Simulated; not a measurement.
Kinetic energies: the exact non-interacting value of the Kohn-Sham orbitals and orbital-free approximations, as 100 (|E| - |E exact|)/|E exact|, negative where the magnitude is too small. Species: Ne8+ [He]; Li [He] 2s1; Bh14+ [Rn] 5f7. Calculated with a radial shooting solver on a logarithmic mesh with Libxc functionals: non-relativistic Kohn-Sham, exchange-only LDA, spin-polarised, spherical densities, point nucleus. Every spin shell is full or empty, so the densities are truly spherical. Functionals are evaluated on that one density, not self-consistently.

\begin{tabular}{lrrr}
functional & Ne8+ & Li & Bh14+ \\ \hline
exact (hartree) & 93.0101 & 7.19340 & 36648.5 \\
Thomas-Fermi & -8.65 & -10.33 & -4.21 \\
von Weizsacker & 0.00 & -2.69 & -67.83 \\
TF + vW & +91.35 & +86.99 & +27.95 \\
TF + vW/9 & +2.47 & +0.49 & -0.64 \\
TF + vW/5 & +11.35 & +9.14 & +2.22 \\
LC94 & +1.98 & +0.27 & +0.03 \\
APBEK & +1.84 & +0.23 & +0.04 \\
revAPBEK & +2.73 & +1.09 & +0.16 \\
Perdew 92 & +2.49 & +0.51 & -0.63 \\
Thakkar & +2.19 & +0.54 & -0.86 \\
Pearson & -2.57 & -4.13 & -0.76 \\
LKT & +62.20 & +57.55 & +14.30 \\
PG1 & +54.83 & +50.02 & +11.12 \\
Ernzerhof & +6.32 & +3.30 & -0.46 \\
\end{tabular}

Timing: 3 timed runs behind this took 0.05 to 0.28 s of wall time each, on one thread (processor not recorded).
